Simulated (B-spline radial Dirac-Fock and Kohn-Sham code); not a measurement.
## Compton profile of Lr⁷⁺

System: Lr⁷⁺ in the configuration 1s2 2s2 2p6 3s2 3p6 3d10 4s2 4p6 4d10 4f14 5s2 5p6 5d10 5f10 6s2 6p6.

Calculated with a radial finite-basis atomic code, using the impulse approximation on Dirac-Fock orbitals of the configuration average with a finite nucleus. pz is in atomic units of momentum; subshell profiles are per electron, for a selection of subshells; open shells are spread over both j values by their weights.

```csv
pz,J total,J 3s1/2,J 4s1/2,J 4p3/2,J 6p3/2
0.8,7.708,0.0487,0.0919,0.0672,0.272
1,7.370,0.0485,0.0903,0.0672,0.237
1.2,6.991,0.0483,0.0883,0.0671,0.193
1.4,6.608,0.0480,0.0861,0.0670,0.148
1.6,6.248,0.0476,0.0836,0.0668,0.106
1.8,5.929,0.0473,0.0808,0.0666,0.0729
2,5.653,0.0468,0.0778,0.0662,0.0491
2.5,5.089,0.0456,0.0697,0.0649,0.0235
3,4.572,0.0442,0.0610,0.0628,0.0207
4,3.518,0.0407,0.0439,0.0561,0.0159
5,2.690,0.0366,0.0295,0.0464,0.00684
7,1.869,0.0278,0.0138,0.0252,0.00229
10,1.250,0.0159,0.0104,0.00779,0.00132
15,0.6444,0.00560,0.00639,0.00518,0.000259
20,0.3738,0.00375,0.00184,0.00303,0.000198
30,0.1545,0.00303,0.000999,0.000447,2.63e-05
40,0.07627,0.00126,0.000502,0.000362,1.81e-05
60,0.02569,0.000149,4.99e-05,0.000163,8.60e-06
100,0.006500,9.80e-05,2.76e-05,1.58e-05,< 1e-6
```

Question: What is the peak value J(0), and which subshell contributes most to it?

Answer: J(0) = 8.290. The 6p3/2 subshell gives the largest part, 15 %.

Mean momentum ⟨p⟩ by subshell (a.u.): 1s1/2 142, 2s1/2 50.0, 2p1/2 64.2, 2p3/2 47.3, 3s1/2 24.1, 3p1/2 28.6, 3p3/2 23.6, 3d3/2 28.3, 3d5/2 27.0, 4s1/2 13.0, 4p1/2 14.7, 4p3/2 12.6, 4d3/2 14.3, 4d5/2 13.7, 4f5/2 15.2, 4f7/2 15.0, 5s1/2 6.82, 5p1/2 7.38, 5p3/2 6.41, 5d3/2 6.66, 5d5/2 6.40, 5f5/2 5.85, 5f7/2 5.73, 6s1/2 3.16, 6p1/2 3.30, 6p3/2 2.80.
